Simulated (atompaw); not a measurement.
# Scattering properties, PAW (atompaw) potential for iron (Fe)

* Element: Fe (Z = 26)
* Generator: atompaw 4.2.0.5
* Type: PAW
* Functional: PBE
* Relativity: scalar-relativistic
* Frozen core: [Ne]
* Valence charge: 16
* Reference configuration: 3s2 3p6 3d6 4s2 4p0
* Partial waves: 3s (bound): rc 1.40 bohr; 4s (bound): rc 1.75 bohr; 3p (bound): rc 1.30 bohr; 4p (bound, empty): rc 1.75 bohr; 3d (bound): rc 1.65 bohr; 3d channel at 8.24 Ry: rc 1.75 bohr
* Local potential: ultrasoft scheme with l = 3 at 0.5 Ry, radius 1.50 bohr
* Core correction: smooth core density matched at 1.30 bohr
* Augmentation charge: besselshape compensation charge, radius 1.60 bohr; PAW radius 1.75 bohr; waves and projectors: custom polynom2 7 10 vanderbiltortho

The phase is arctan(r·u′/u) with u = r·R(r), unwrapped; energies in Ry, scanned from -9 to 5 Ry. A pole is an energy at which the radial function vanishes at the test radius. The pseudo phase is shifted by a multiple of π to meet the all-electron one at the reference energy, and phase errors are pseudo minus all-electron; the curves can meet again beyond the range given. Levels narrower than the energy grid can be missing from the lists of poles.

Q: For each channel, where are the poles, and over which energies does the pseudopotential scatter like the atom?

A:

| channel | radius (bohr) | reference energy (Ry) | poles, all-electron | poles, pseudo | unbroken range about the reference energy with phases within 0.05 rad | phase error 1 Ry above the reference energy (rad) |
| --- | --- | --- | --- | --- | --- | --- |
| s | 1.76 | -0.39 | -6.72 | -6.72 | below 1.3 | -0.011 |
| p | 1.76 | -0.10 | -4.11 | -4.11 | below 2.0 | +0.004 |
| d | 1.76 | -0.55 | 0.13 | 0.17 | below 2.2 | +0.018 |

Phases in the s channel:

```json
{"E (Ry)": "-9.00", "all-electron": "1.333", "pseudo": "1.331"}
{"E (Ry)": "-8.52", "all-electron": "1.314", "pseudo": "1.311"}
{"E (Ry)": "-8.04", "all-electron": "1.280", "pseudo": "1.276"}
{"E (Ry)": "-7.56", "all-electron": "1.192", "pseudo": "1.187"}
{"E (Ry)": "-7.08", "all-electron": "-0.123", "pseudo": "-0.134"}
{"E (Ry)": "-6.60", "all-electron": "-1.632", "pseudo": "-1.633"}
{"E (Ry)": "-6.12", "all-electron": "-1.726", "pseudo": "-1.728"}
{"E (Ry)": "-5.64", "all-electron": "-1.766", "pseudo": "-1.768"}
{"E (Ry)": "-5.16", "all-electron": "-1.792", "pseudo": "-1.795"}
{"E (Ry)": "-4.68", "all-electron": "-1.815", "pseudo": "-1.818"}
{"E (Ry)": "-4.20", "all-electron": "-1.837", "pseudo": "-1.840"}
{"E (Ry)": "-3.72", "all-electron": "-1.861", "pseudo": "-1.863"}
{"E (Ry)": "-3.24", "all-electron": "-1.887", "pseudo": "-1.890"}
{"E (Ry)": "-2.76", "all-electron": "-1.918", "pseudo": "-1.920"}
{"E (Ry)": "-2.28", "all-electron": "-1.955", "pseudo": "-1.957"}
{"E (Ry)": "-1.80", "all-electron": "-2.002", "pseudo": "-2.004"}
{"E (Ry)": "-1.32", "all-electron": "-2.064", "pseudo": "-2.065"}
{"E (Ry)": "-0.84", "all-electron": "-2.149", "pseudo": "-2.149"}
{"E (Ry)": "-0.36", "all-electron": "-2.271", "pseudo": "-2.271"}
{"E (Ry)": "0.12", "all-electron": "-2.459", "pseudo": "-2.461"}
{"E (Ry)": "0.60", "all-electron": "-2.754", "pseudo": "-2.765"}
{"E (Ry)": "1.08", "all-electron": "-3.176", "pseudo": "-3.212"}
{"E (Ry)": "1.56", "all-electron": "-3.626", "pseudo": "-3.686"}
{"E (Ry)": "2.04", "all-electron": "-3.965", "pseudo": "-4.034"}
{"E (Ry)": "2.52", "all-electron": "-4.183", "pseudo": "-4.253"}
{"E (Ry)": "3.00", "all-electron": "-4.324", "pseudo": "-4.395"}
{"E (Ry)": "3.48", "all-electron": "-4.419", "pseudo": "-4.493"}
{"E (Ry)": "3.96", "all-electron": "-4.488", "pseudo": "-4.566"}
{"E (Ry)": "4.44", "all-electron": "-4.540", "pseudo": "-4.624"}
{"E (Ry)": "4.92", "all-electron": "-4.580", "pseudo": "-4.674"}
```

Time and hardware: the atompaw run behind this took 5.2 s on one thread (processor not recorded).
